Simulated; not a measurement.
Spin states of CoO, started linear. Each multiplicity (2, 4, 6) was relaxed separately from this start (or a copy with other small noise):

```xyz
2

Co     0.0230    -0.0384    -0.8788
O     -0.0230     0.0384     0.8788
```

Charge 0. Energies are electronic, without zero-point terms. Only these multiplicities were tried. The multiplicity alone is fixed; the spatial state is the one that the search reached.

What spin state does r2SCAN/def2-TZVP (unrestricted) prefer here?

Quartet < sextet < doublet. The quartet lies lowest; the sextet follows 13.7 kcal/mol above it.

```json
[
 {"state": "doublet", "ΔE (kcal/mol)": "14.2", "<S²>": "1.78", "point group": "C∞v", "bonding": "same bonds", "Hessian": "minimum"},
 {"state": "quartet", "ΔE (kcal/mol)": "0.0", "<S²>": "3.83", "point group": "C∞v", "bonding": "same bonds", "Hessian": "minimum"},
 {"state": "sextet", "ΔE (kcal/mol)": "13.7", "<S²>": "8.76", "point group": "C∞v", "bonding": "same bonds", "Hessian": "minimum"}
]
```

- doublet: Distances (Å): Co1–O2 1.636.
- quartet: Distances (Å): Co1–O2 1.614.
- sextet: Bonds (Å): Co1–O2 1.650.

doublet: <S²> is 1.78 against 0.75 for a pure state, so the energy is that of a mixture of spin states.
